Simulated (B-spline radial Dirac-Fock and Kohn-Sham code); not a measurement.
# Subshell photoionisation cross sections of Ra²⁺ against photon energy

System: Ra²⁺, [Xe] 4f14 5d10 6s2 6p6.

The computed values come from an atomic code on a B-spline grid: the independent-particle Dirac-Slater model, thresholds from Dirac-Fock. Values are in kb; a dash marks an energy below the computed threshold.

```csv
hν (eV),3p1/2,3d3/2,4p1/2,4f7/2,5d5/2
100,–,–,–,–,5270
120,–,–,–,–,2250
150,–,–,–,–,721
400,–,–,–,1950,132
708,–,–,–,1630,99.6
800,–,–,–,1300,88.1
919,–,–,–,966,75.1
1080,–,–,–,658,60.8
1253.6,–,–,28.7,448,48.9
2984.4,–,–,13.8,31.7,9.61
3690,–,159,10.4,15.2,5.92
53900,0.136,0.0230,0.0346,0.000185,0.00120
67200,0.0751,0.0101,0.0192,6.64e-05,0.000519
100000,0.0250,0.00226,0.00643,1.06e-05,0.000114
150000,0.00800,0.000497,0.00207,1.68e-06,2.44e-05
182000,0.00465,0.000244,0.00121,7.13e-07,1.19e-05
```

At 182000 eV the multipoles beyond E1 give 46.7 % of 3p1/2, 70.1 % of 3d3/2, 46.5 % of 4p1/2, 83.8 % of 4f7/2, 71.3 % of 5d5/2.
